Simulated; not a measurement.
Vertical singlet–triplet gap (eV) of eight silicon and germanium compounds: PBE beside CAM-B3LYP, computed with an electronic-structure code for isolated molecules in the bases named; differences from unrounded values. The eight are the first of their class met in an unordered collection, after screening for sound electronic states; none was chosen by its value. Functionals give these values as differences of separate SCF runs (ΔSCF), EOM-CCSD as a root; each molecule has one DFT geometry for both levels.

```csv
molecule,basis,CAM-B3LYP,PBE,difference
"propoxymethylsilane (C4H12OSi), SMILES C(CC)OC[SiH3]",def2-SVPD,7.08,6.35,-0.73
"Si(Cl)2(OH)(SH) (Cl2H2OSSi), SMILES Cl[Si](S)(Cl)O",def2-SVPD,6.02,5.69,-0.33
"2,2-difluoro-1-silylethanone (C₂H₄F₂OSi), SMILES FC(C([SiH3])=O)F",def2-SVPD,2.72,2.57,-0.15
"C2H10O2Si2, SMILES CO[Si@@](C)(O)[SiH3]",def2-SVPD,6.13,5.36,-0.77
"disilinane (C4H12Si2), SMILES C1[SiH2][SiH2]CCC1",def2-SVPD,6.17,5.52,-0.65
"CH11N3Si2, SMILES NC[Si@H](N)[SiH2]N",def2-SVPD,5.61,4.47,-1.14
"C3H10Si, SMILES CCC[SiH3]",def2-SVPD,7.79,7.09,-0.70
"Si(F)2(Me)2 (C2H6F2Si), SMILES C[Si](C)(F)F",def2-SVPD,8.46,7.57,-0.88
```

PBE lies below CAM-B3LYP in 8 and above it in 0 of the eight; the mean signed difference is -0.67 and the largest -1.14 eV.
